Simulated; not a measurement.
## Molecular dynamics of BrH₅Sn

The input (input.yaml):

```yaml
crystal:
  periodic: [false, false, false]
  atoms:
    - { symbol: Sn, position_ang: [-0.102753, 0.0, -0.156256] }
    - { symbol: H, position_ang: [-0.09359, -1.0e-06, 1.81225] }
    - { symbol: H, position_ang: [1.608778, 1.0e-06, -0.049644] }
    - { symbol: H, position_ang: [-0.670094, 1.478237, -0.723372] }
    - { symbol: H, position_ang: [-0.670093, -1.478238, -0.723371] }
    - { symbol: Br, position_ang: [-2.851572, 2.0e-06, 1.42374] }
    - { symbol: H, position_ang: [-0.972375, -1.0e-06, 1.824751] }
basis:
  gaussian: { orbitals: def2-SVP }
hamiltonian:
  xc: hf
md:
  timestep: 0.5
  n_steps: 200
  ensemble: nve
  temperature: 300.0
  initial_velocities: maxwell_boltzmann
  seed: 3704
```

Command:

```bash
$ dft run input.yaml --threads 1 --pin off --max-ram 2048MiB --backend cpu --events-out ev --progress --plain --runs-dir out
```

It starts at the highest image of a converged band. Of that band: Neighbouring images differ by up to 1.4 eV, so the band resolves the path poorly. A vibrational analysis at the climbing image gives one clearly imaginary mode, 924i cm⁻¹: a first-order saddle point.

Output, in part (one step line in 3, the closing report, with atoms numbered from 0):

```
md step     0: t =     0.00 fs  T =   300.0 K  F+E_penalty+E_count = -75872.27479666 eV  E_kin = 0.193890 eV  conserved = -75872.08090666 eV  (34 SCF iters)
md step     3: t =     1.50 fs  T =   250.7 K  F+E_penalty+E_count = -75872.24235338 eV  E_kin = 0.162032 eV  conserved = -75872.08032092 eV  (32 SCF iters)
md step     6: t =     3.00 fs  T =   171.4 K  F+E_penalty+E_count = -75872.19074965 eV  E_kin = 0.110768 eV  conserved = -75872.07998198 eV  (25 SCF iters)
md step     9: t =     4.50 fs  T =   133.6 K  F+E_penalty+E_count = -75872.16626764 eV  E_kin = 0.086358 eV  conserved = -75872.07990962 eV  (26 SCF iters)
md step    12: t =     6.00 fs  T =   154.6 K  F+E_penalty+E_count = -75872.17997166 eV  E_kin = 0.099948 eV  conserved = -75872.08002359 eV  (26 SCF iters)
md step    15: t =     7.50 fs  T =   210.7 K  F+E_penalty+E_count = -75872.21643484 eV  E_kin = 0.136199 eV  conserved = -75872.08023560 eV  (32 SCF iters)
md step    18: t =     9.00 fs  T =   258.6 K  F+E_penalty+E_count = -75872.24751746 eV  E_kin = 0.167151 eV  conserved = -75872.08036619 eV  (32 SCF iters)
md step    21: t =    10.50 fs  T =   275.6 K  F+E_penalty+E_count = -75872.25830467 eV  E_kin = 0.178124 eV  conserved = -75872.08018080 eV  (32 SCF iters)
md step    24: t =    12.00 fs  T =   304.0 K  F+E_penalty+E_count = -75872.27619958 eV  E_kin = 0.196469 eV  conserved = -75872.07973104 eV  (32 SCF iters)
md step    27: t =    13.50 fs  T =   437.8 K  F+E_penalty+E_count = -75872.36235590 eV  E_kin = 0.282931 eV  conserved = -75872.07942448 eV  (30 SCF iters)
md step    30: t =    15.00 fs  T =   741.7 K  F+E_penalty+E_count = -75872.55945465 eV  E_kin = 0.479349 eV  conserved = -75872.08010516 eV  (30 SCF iters)
md step    33: t =    16.50 fs  T =  1051.0 K  F+E_penalty+E_count = -75872.76390175 eV  E_kin = 0.679239 eV  conserved = -75872.08466243 eV  (28 SCF iters)
md step    36: t =    18.00 fs  T =   754.6 K  F+E_penalty+E_count = -75872.57024247 eV  E_kin = 0.487727 eV  conserved = -75872.08251534 eV  (29 SCF iters)
md step    39: t =    19.50 fs  T =   647.3 K  F+E_penalty+E_count = -75872.49568241 eV  E_kin = 0.418320 eV  conserved = -75872.07736230 eV  (30 SCF iters)
md step    42: t =    21.00 fs  T =  1357.2 K  F+E_penalty+E_count = -75872.96377683 eV  E_kin = 0.877133 eV  conserved = -75872.08664419 eV  (29 SCF iters)
md step    45: t =    22.50 fs  T =  1400.6 K  F+E_penalty+E_count = -75872.98749232 eV  E_kin = 0.905216 eV  conserved = -75872.08227659 eV  (33 SCF iters)
md step    48: t =    24.00 fs  T =  1168.7 K  F+E_penalty+E_count = -75872.83546159 eV  E_kin = 0.755313 eV  conserved = -75872.08014907 eV  (31 SCF iters)
md step    51: t =    25.50 fs  T =  1121.2 K  F+E_penalty+E_count = -75872.80438250 eV  E_kin = 0.724617 eV  conserved = -75872.07976545 eV  (31 SCF iters)
md step    54: t =    27.00 fs  T =  1357.0 K  F+E_penalty+E_count = -75872.95704514 eV  E_kin = 0.877034 eV  conserved = -75872.08001071 eV  (30 SCF iters)
md step    57: t =    28.50 fs  T =  1774.6 K  F+E_penalty+E_count = -75873.23003839 eV  E_kin = 1.146935 eV  conserved = -75872.08310371 eV  (30 SCF iters)
md step    60: t =    30.00 fs  T =  1793.7 K  F+E_penalty+E_count = -75873.24493419 eV  E_kin = 1.159257 eV  conserved = -75872.08567764 eV  (29 SCF iters)
md step    63: t =    31.50 fs  T =  1369.6 K  F+E_penalty+E_count = -75872.96049610 eV  E_kin = 0.885144 eV  conserved = -75872.07535194 eV  (29 SCF iters)
md step    66: t =    33.00 fs  T =  1933.0 K  F+E_penalty+E_count = -75873.33386262 eV  E_kin = 1.249326 eV  conserved = -75872.08453660 eV  (29 SCF iters)
md step    69: t =    34.50 fs  T =  2262.5 K  F+E_penalty+E_count = -75873.54801067 eV  E_kin = 1.462267 eV  conserved = -75872.08574376 eV  (29 SCF iters)
md step    72: t =    36.00 fs  T =  1772.6 K  F+E_penalty+E_count = -75873.22697032 eV  E_kin = 1.145637 eV  conserved = -75872.08133345 eV  (32 SCF iters)
md step    75: t =    37.50 fs  T =  1255.7 K  F+E_penalty+E_count = -75872.89020614 eV  E_kin = 0.811541 eV  conserved = -75872.07866471 eV  (32 SCF iters)
md step    78: t =    39.00 fs  T =  1295.8 K  F+E_penalty+E_count = -75872.91588116 eV  E_kin = 0.837456 eV  conserved = -75872.07842468 eV  (31 SCF iters)
md step    81: t =    40.50 fs  T =  1914.0 K  F+E_penalty+E_count = -75873.31901285 eV  E_kin = 1.237011 eV  conserved = -75872.08200214 eV  (35 SCF iters)
md step    84: t =    42.00 fs  T =  2371.7 K  F+E_penalty+E_count = -75873.61980666 eV  E_kin = 1.532835 eV  conserved = -75872.08697176 eV  (31 SCF iters)
md step    87: t =    43.50 fs  T =  1925.0 K  F+E_penalty+E_count = -75873.32446718 eV  E_kin = 1.244104 eV  conserved = -75872.08036342 eV  (31 SCF iters)
md step    90: t =    45.00 fs  T =  1775.9 K  F+E_penalty+E_count = -75873.22640173 eV  E_kin = 1.147759 eV  conserved = -75872.07864295 eV  (41 SCF iters)
md step    93: t =    46.50 fs  T =  2181.9 K  F+E_penalty+E_count = -75873.49595098 eV  E_kin = 1.410192 eV  conserved = -75872.08575854 eV  (42 SCF iters)
md step    96: t =    48.00 fs  T =  1952.0 K  F+E_penalty+E_count = -75873.34322914 eV  E_kin = 1.261596 eV  conserved = -75872.08163284 eV  (42 SCF iters)
md step    99: t =    49.50 fs  T =  1597.0 K  F+E_penalty+E_count = -75873.11159807 eV  E_kin = 1.032132 eV  conserved = -75872.07946646 eV  (32 SCF iters)
md step   102: t =    51.00 fs  T =  1584.7 K  F+E_penalty+E_count = -75873.10378160 eV  E_kin = 1.024168 eV  conserved = -75872.07961366 eV  (30 SCF iters)
md step   105: t =    52.50 fs  T =  1911.5 K  F+E_penalty+E_count = -75873.31635954 eV  E_kin = 1.235416 eV  conserved = -75872.08094360 eV  (34 SCF iters)
md step   108: t =    54.00 fs  T =  2287.8 K  F+E_penalty+E_count = -75873.56242933 eV  E_kin = 1.478604 eV  conserved = -75872.08382540 eV  (30 SCF iters)
md step   111: t =    55.50 fs  T =  2190.2 K  F+E_penalty+E_count = -75873.49968458 eV  E_kin = 1.415520 eV  conserved = -75872.08416418 eV  (29 SCF iters)
md step   114: t =    57.00 fs  T =  1877.7 K  F+E_penalty+E_count = -75873.28931307 eV  E_kin = 1.213552 eV  conserved = -75872.07576104 eV  (29 SCF iters)
md step   117: t =    58.50 fs  T =  2416.5 K  F+E_penalty+E_count = -75873.64742145 eV  E_kin = 1.561796 eV  conserved = -75872.08562545 eV  (29 SCF iters)
md step   120: t =    60.00 fs  T =  2460.8 K  F+E_penalty+E_count = -75873.67507481 eV  E_kin = 1.590390 eV  conserved = -75872.08468516 eV  (29 SCF iters)
md step   123: t =    61.50 fs  T =  1846.6 K  F+E_penalty+E_count = -75873.27360587 eV  E_kin = 1.193481 eV  conserved = -75872.08012534 eV  (32 SCF iters)
md step   126: t =    63.00 fs  T =  1417.2 K  F+E_penalty+E_count = -75872.99449219 eV  E_kin = 0.915951 eV  conserved = -75872.07854166 eV  (31 SCF iters)
md step   129: t =    64.50 fs  T =  1544.6 K  F+E_penalty+E_count = -75873.07719601 eV  E_kin = 0.998263 eV  conserved = -75872.07893334 eV  (30 SCF iters)
md step   132: t =    66.00 fs  T =  2133.4 K  F+E_penalty+E_count = -75873.46049289 eV  E_kin = 1.378806 eV  conserved = -75872.08168738 eV  (31 SCF iters)
md step   135: t =    67.50 fs  T =  2582.7 K  F+E_penalty+E_count = -75873.75568627 eV  E_kin = 1.669182 eV  conserved = -75872.08650435 eV  (29 SCF iters)
md step   138: t =    69.00 fs  T =  2210.1 K  F+E_penalty+E_count = -75873.50869466 eV  E_kin = 1.428362 eV  conserved = -75872.08033287 eV  (29 SCF iters)
md step   141: t =    70.50 fs  T =  2103.5 K  F+E_penalty+E_count = -75873.43925147 eV  E_kin = 1.359480 eV  conserved = -75872.07977151 eV  (29 SCF iters)
md step   144: t =    72.00 fs  T =  2391.4 K  F+E_penalty+E_count = -75873.63087517 eV  E_kin = 1.545570 eV  conserved = -75872.08530550 eV  (29 SCF iters)
md step   147: t =    73.50 fs  T =  2119.9 K  F+E_penalty+E_count = -75873.45153544 eV  E_kin = 1.370105 eV  conserved = -75872.08143056 eV  (31 SCF iters)
md step   150: t =    75.00 fs  T =  1788.2 K  F+E_penalty+E_count = -75873.23583413 eV  E_kin = 1.155708 eV  conserved = -75872.08012595 eV  (32 SCF iters)
md step   153: t =    76.50 fs  T =  1710.0 K  F+E_penalty+E_count = -75873.18487714 eV  E_kin = 1.105151 eV  conserved = -75872.07972584 eV  (31 SCF iters)
md step   156: t =    78.00 fs  T =  1953.0 K  F+E_penalty+E_count = -75873.34260028 eV  E_kin = 1.262229 eV  conserved = -75872.08037143 eV  (31 SCF iters)
md step   159: t =    79.50 fs  T =  2324.0 K  F+E_penalty+E_count = -75873.58600963 eV  E_kin = 1.501992 eV  conserved = -75872.08401802 eV  (31 SCF iters)
md step   162: t =    81.00 fs  T =  2183.6 K  F+E_penalty+E_count = -75873.49535944 eV  E_kin = 1.411286 eV  conserved = -75872.08407344 eV  (29 SCF iters)
md step   165: t =    82.50 fs  T =  1862.1 K  F+E_penalty+E_count = -75873.27883511 eV  E_kin = 1.203507 eV  conserved = -75872.07532811 eV  (29 SCF iters)
md step   168: t =    84.00 fs  T =  2469.2 K  F+E_penalty+E_count = -75873.68155474 eV  E_kin = 1.595823 eV  conserved = -75872.08573215 eV  (29 SCF iters)
md step   171: t =    85.50 fs  T =  2566.3 K  F+E_penalty+E_count = -75873.74316157 eV  E_kin = 1.658612 eV  conserved = -75872.08454926 eV  (31 SCF iters)
md step   174: t =    87.00 fs  T =  2018.1 K  F+E_penalty+E_count = -75873.38483956 eV  E_kin = 1.304273 eV  conserved = -75872.08056624 eV  (33 SCF iters)
md step   177: t =    88.50 fs  T =  1608.2 K  F+E_penalty+E_count = -75873.11777834 eV  E_kin = 1.039408 eV  conserved = -75872.07836985 eV  (32 SCF iters)
md step   180: t =    90.00 fs  T =  1805.0 K  F+E_penalty+E_count = -75873.24555503 eV  E_kin = 1.166548 eV  conserved = -75872.07900697 eV  (30 SCF iters)
md step   183: t =    91.50 fs  T =  2453.5 K  F+E_penalty+E_count = -75873.66882483 eV  E_kin = 1.585723 eV  conserved = -75872.08310166 eV  (31 SCF iters)
md step   186: t =    93.00 fs  T =  2724.0 K  F+E_penalty+E_count = -75873.84768759 eV  E_kin = 1.760545 eV  conserved = -75872.08714230 eV  (30 SCF iters)
md step   189: t =    94.50 fs  T =  2136.6 K  F+E_penalty+E_count = -75873.45874856 eV  E_kin = 1.380901 eV  conserved = -75872.07784764 eV  (29 SCF iters)
md step   192: t =    96.00 fs  T =  2157.2 K  F+E_penalty+E_count = -75873.47519405 eV  E_kin = 1.394211 eV  conserved = -75872.08098329 eV  (29 SCF iters)
md step   195: t =    97.50 fs  T =  2444.5 K  F+E_penalty+E_count = -75873.66510878 eV  E_kin = 1.579868 eV  conserved = -75872.08524100 eV  (29 SCF iters)
md step   198: t =    99.00 fs  T =  2103.1 K  F+E_penalty+E_count = -75873.44014598 eV  E_kin = 1.359256 eV  conserved = -75872.08088974 eV  (32 SCF iters)
md step   200: t =   100.00 fs  T =  1851.2 K  F+E_penalty+E_count = -75873.27585662 eV  E_kin = 1.196399 eV  conserved = -75872.07945750 eV  (32 SCF iters)
Total energy: -75873.27585662 eV, -2788.2914589774 hartree
Atom 0 at     0.242814    -0.012278    -0.338899 Å, force     1.563343     0.257435     0.970302 eV/Å
Atom 1 at     1.924636     0.202501     0.388595 Å, force    -1.277303    -0.540177    -0.699638 eV/Å
Atom 2 at     0.343944     0.176151    -2.020936 Å, force    -0.037851     0.134902    -0.167380 eV/Å
Atom 3 at    -0.563191     1.230106     0.493024 Å, force    -0.246271     0.078737    -0.256388 eV/Å
Atom 4 at    -0.504470    -1.528693    -0.033845 Å, force     0.211744     0.110895     0.053195 eV/Å
Atom 5 at    -3.347192     0.024791     1.733823 Å, force    -0.310648    -1.470082    -3.360430 eV/Å
Atom 6 at    -3.407282    -0.599175     0.243048 Å, force     0.096986     1.428289     3.460338 eV/Å
Dipole moment:    -0.124677    -0.109226    -0.253800 e Å
```

All steps were run. The conserved energy stayed within 0.9 meV per atom of its start (net change 0.21 meV per atom), so the integration is sound. The kinetic energy rose, since the run started high on the potential surface and went downhill. It ends in pieces (BrH + H4Sn), so much of that is their flight and rotation, not heat. A run of 0.1 ps of so small a system gives no equilibrium averages. The orbitals stay closed-shell, which can raise the energy where a bond breaks towards radicals; this wasn't checked here.

Between its relaxed ends the band would form Sn1–Br6, H2–H7 and break Sn1–H2, Br6–H7. These pairs go: Sn1–Br6 3.17 → 4.15 Å, H2–H7 0.88 → 5.39 Å, Sn1–H2 1.97 → 1.84 Å, Br6–H7 1.92 → 1.62 Å. In the last frame they stand as before the step (other bonds may differ from the relaxed reactants and products). It ends as BrH + H4Sn. Pairs count as bonded within 1.25 times the sum of covalent radii (0.12 Å more for H–H).

Last frame:

```xyz
7
Properties=species:S:1:pos:R:3
Sn 0.243 -0.012 -0.339
H 1.925 0.203 0.389
H 0.344 0.176 -2.021
H -0.563 1.230 0.493
H -0.504 -1.529 -0.034
Br -3.347 0.025 1.734
H -3.407 -0.599 0.243
```

The run took 6.8 min on 1 thread of Arm Neoverse V1 (shared host), peak memory 0.17 GiB.
